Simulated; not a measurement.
(Me2Ga-mu-SbH2)2 (C₄H₁₆Ga₂Sb₂) was relaxed with r2SCAN-D4 (def2-SVP) in these states: charge +1 doublet, neutral singlet. The geometries follow in no particular order.

In the def2 sets Sb takes a core potential; there is no spin–orbit coupling.

A:

```xyz
24

Ga    0.7696   -1.6468    1.1658
C     1.7465   -0.7058    2.5758
C     1.0335   -3.2606    0.0960
Sb    1.6183    0.4110   -1.1152
Ga   -1.3084    1.4406   -0.8155
C    -0.8158    3.0573    0.1737
C    -1.8676    1.0194   -2.6424
Sb   -1.6995   -0.6035    0.8933
H     1.4690   -1.1629    3.5413
H     2.8340   -0.8164    2.4466
H     1.4952    0.3640    2.6311
H     2.1033   -3.4389   -0.0913
H     0.6394   -4.1137    0.6749
H     0.4956   -3.2320   -0.8629
H     2.8464    1.5659   -0.8786
H     2.1223   -0.0562   -2.6730
H    -1.7503    3.5341    0.5181
H    -0.2856    3.7745   -0.4721
H    -0.2018    2.8477    1.0626
H    -1.7064   -0.0356   -2.9098
H    -1.3554    1.6643   -3.3735
H    -2.9515    1.2211   -2.7088
H    -2.3614   -0.1110    2.3682
H    -2.8694   -1.7165    0.3958
```

B:

Cartesian coordinates in Å:
```
Ga -1.2283 -0.1089 0.5931
C -2.1229 1.6458 0.7606
C -2.0011 -1.8399 1.1598
Sb 1.2109 0.0754 2.1890
Ga 1.2006 0.2571 -0.6037
C 1.4053 2.1721 -1.0488
C 2.5612 -1.1406 -0.9352
Sb -1.0965 -0.6845 -2.1425
H -2.9865 1.7032 0.0772
H -2.4973 1.7714 1.7899
H -1.4519 2.4896 0.5365
H -2.1650 -1.8260 2.2495
H -2.9758 -2.0095 0.6731
H -1.3395 -2.6872 0.9243
H -0.2712 0.4520 2.9746
H 0.9506 -1.6065 2.3912
H 1.7367 2.2736 -2.0953
H 2.1712 2.6360 -0.4050
H 0.4691 2.7396 -0.9310
H 2.2441 -2.1259 -0.5614
H 3.5179 -0.8746 -0.4561
H 2.7382 -1.2265 -2.0195
H 0.1709 0.0831 -3.0144
H -0.2407 -2.1689 -2.1060
```

Problem. Judge from the bond lengths which geometry belongs to which state (an estimate).

Solution. A is the charge +1 doublet (Ga1–Ga5 4.216 Å, Sb4–Ga5 3.117 Å, Ga1–Sb4 3.187 Å); B is the neutral singlet (Ga1–Ga5 2.732 Å, Sb4–Ga5 2.799 Å, Ga1–Sb4 2.921 Å).

Of two timed runs behind this (r2SCAN-D4/def2-SVP relaxation; inputs of 24 atoms), the shorter took 1.8 min of wall time and the longer 6.2 min, on 4 threads of Arm Neoverse V2. Launch command: `dft run in.yaml --threads 4 --pin off --events-out ev --progress --plain --max-ram 6963MiB`. The hosts were shared, so the times are rough. The program was a development build.
